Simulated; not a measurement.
Trial structure: [HO2]− (intended: bonds O1–O2, O2–H3), bond O2-H3 stretched by 0.5 A.

```xyz
3

O      1.1551    -0.1228     0.0275
O     -0.0988     0.6140     0.0036
H     -1.0562    -0.4913    -0.0312
```
Charge -1, spin multiplicity 1.

Calculation: PBE-D3(BJ)/def2-TZVPD, restricted.

After 9 energy evaluations the energy has fallen by 1.61 eV and the intended bonds are there. Against the start: Newly counted as bonds: O2–H3 (1.46 → 0.97 Å). The end point (Cs): minimum.

Final geometry:
```xyz
3

O      1.1002    -0.1343     0.0260
O     -0.2894     0.4780    -0.0025
H     -0.8107    -0.3438    -0.0236
```

Bonds are judged by distance (1.2 times the sum of covalent radii, 1.32 for bridging hydrogen, 1.5 where pieces are held stiffly; atoms across a flat four-ring of two O, N, S or halogen bridges, and doubly bridged s-block atoms, are not joined).
